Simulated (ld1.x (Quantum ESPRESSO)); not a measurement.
**Transferability test, TM potential for Ac**

```json
{
 "Element": "actinium",
 "Generator": "ld1.x (Quantum ESPRESSO) 7.5",
 "Type": "norm-conserving Troullier–Martins (Kleinman–Bylander form)",
 "Functional": "PBEsol",
 "Relativity": "fully relativistic",
 "Frozen core": "[Xe] 4f14 5d10",
 "Valence charge": "11",
 "Reference configuration": "6s2 6p6 6d1 7s2 7p0",
 "Partial waves": "6s (bound): rc 2.80 bohr; 6d (bound): rc 3.95 bohr; 5f channel at 0.2 Ry: rc 3.05 bohr; 6p (bound): rc 2.00 bohr",
 "Local potential": "the p channel",
 "Core correction": "a·sin(br)/r model core inside 1.70 bohr"
}
```

Open shells are filled in proportion to 2j + 1 (rel_dist='average').

Occupied shells without a wave of their own: 7s. They enter only through the test configuration that unscreens the potential, and ld1.x also counts them in the model core charge.

Energies are relative to the spin-unpolarised reference configuration 6s2 6p6 6d1 7s2 7p0; without spin polarisation the order of configurations can differ from experiment. Not all tests gave a result: 3 of 7 tests not solved or not reliable. Left out of the table: 6s2 6p6 6d0 7s2 7p1 (an occupied level unbound or not found, printed error -1.9 eV); 6s2 6p6 6d1 7s1 7p1 (solver errors, printed error -2.4 eV); 6s2 6p6 6d1 7s0 7p2 (solver errors, printed error -21.1 eV). The p channel is local and has no spin–orbit splitting in the pseudo-atom.

ld1.x takes every shell without a wave as core, so the model core holds the 7s electrons as well and exchange and correlation see them twice. This cancels in the reference configuration, but the file is broken for other ones, and its errors say nothing about a proper core correction.

```csv
valence configuration,charge,ΔE all-electron (eV),error AE − PS (meV)
6s2 6p6 6d1 7s1 7p0,+1,6.297,-790
6s2 6p6 6d1 7s0 7p0,+2,17.526,-2309
6s2 6p6 6d0 7s0 7p0,+3,34.519,-3328
6s2 6p5 6d1 7s2 7p0,+1,24.867,+331
```

Levels in the configuration 6s2 6p6 6d0 7s0 7p0:

| level | all-electron (eV) | pseudo (eV) |
| --- | --- | --- |
| 6s j=1/2 | -61.964 | -63.269 |
| 6p j=1/2 | -46.446 | -42.492 |
| 6p j=3/2 | -39.365 | -42.492 |

These tests converged, but a pseudo level misses the all-electron one widely, so the file describes the atom poorly there or has found another state: 6s2 6p6 6d1 7s1 7p0: 6p by 4.4 eV; 6s2 6p6 6d1 7s0 7p0: 6p by 3.9 eV; 6s2 6p6 6d0 7s0 7p0: 6p by 4.0 eV; 6s2 6p5 6d1 7s2 7p0: 6p by 5.1 eV. ld1.x printed “convergence not achieved” for 1 of the counted tests; its residual had stalled under 1e-8, short of the target of 1e-14.

A Bessel basis up to 400 Ry misses an occupied level by 1.47 Ry, so cutoffs and ghosts were not judged. The potential misses its own reference levels by up to 4.8 eV, so it is not fit for use.

Time and hardware: the run behind this took 6.3 s (wall time) on one thread (processor not recorded).
